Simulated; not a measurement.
The numbers below are computed, except where a source is named.
Am79+, 16 electrons, occupied as [Ne] 3s2 3p4. Code: a radial shooting solver on a logarithmic mesh with Libxc functionals. Model: scalar-relativistic Kohn-Sham, LDA (Slater exchange, Perdew-Wang correlation), spin-unpolarised, spherical densities, point nucleus.

Unscreened Slater integrals over Kohn-Sham orbitals (hartree). Empty in this configuration: 3d.

integral     value
F0(3p,3p)   6.6774
F2(3p,3p)   3.3122
F0(3p,3s)   6.7163
G1(3p,3s)   4.3632
F0(3p,2p)   8.8504
F2(3p,2p)   2.3058
G0(3p,2p)  0.93932
G2(3p,2p)   1.0400
F0(3p,2s)   8.6967
G1(3p,2s)  0.75242
F0(3p,3d)   6.9754
F2(3p,3d)   3.3359
G1(3p,3d)   3.5012
G3(3p,3d)   2.3659
F0(3s,3s)   6.7731
F0(3s,2p)   8.8240
G1(3s,2p)  0.95230
F0(3s,2s)   8.7398
G0(3s,2s)  0.77765
F0(3s,3d)   7.0423
G2(3s,3d)   2.8863
F0(2p,2p)   17.973
F2(2p,2p)   8.4349
F0(2p,2s)   17.204
G1(2p,2s)   10.055
F0(2p,3d)   9.4625
F2(2p,3d)   2.9317
G1(2p,3d)   2.8063
G3(2p,3d)   1.6168
F0(2s,2s)   16.773
F0(2s,3d)   9.4182
G2(2s,3d)   2.3131
F0(3d,3d)   7.5155
F2(3d,3d)   3.9055
F4(3d,3d)   2.5319

Derived for the open shells (J is the average intra-shell exchange parameter used in DFT+U). 3p: J = F2/5 = 0.6624 hartree.

Timing: the run behind this took 0.08 s (wall time) on one thread (processor not recorded).
